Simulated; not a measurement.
All-electron atom: Cm LXXIX in [Ar].

Calculated with a radial shooting solver on a logarithmic mesh with Libxc functionals: non-relativistic Kohn-Sham, TPSS, spin-polarised, spherical densities, point nucleus; meta-GGA in the generalised Kohn-Sham scheme; relativity is left out, which matters for an element this heavy.

Energy parts (eV):
part                       energy
total                  -567601.79
kinetic                 567577.50
electron-nucleus      -1179065.06
Hartree                  49704.58
exchange-correlation     -5818.81

Orbitals (lengths in bohr, moments of r in powers of bohr; <r^-3> diverges for s and p1/2):
orbital  occ.  eigenvalue (eV)      <r>  <1/r>  <r^-3>
1s          2        -116605.5  0.01574  95.46       -
2s          2        -25783.84  0.06514  22.91       -
2p          6        -25254.28  0.05490  22.89   32660
3s          2        -10593.68   0.1528  9.690       -
3p          6        -10379.49   0.1437  9.643    8653

The highest occupied level is 3p at -10379.5 eV. The density falls to 0.001 e/bohr^3 at r = 0.46 bohr. For comparison, the ionisation energy in NIST's Atomic Spectra Database is 10760 eV (theoretical). In exact Kohn-Sham theory the highest level is minus the ionisation energy, but local and semilocal functionals leave it too shallow, through self-interaction and a potential that decays too fast; potentials with the right tail come closer. The electron density at the nucleus is 6.383e+05 e/bohr^3. Virial ratio -V/T = 2.00004.

The run behind this took 0.07 s (wall time) on one thread (processor not recorded).
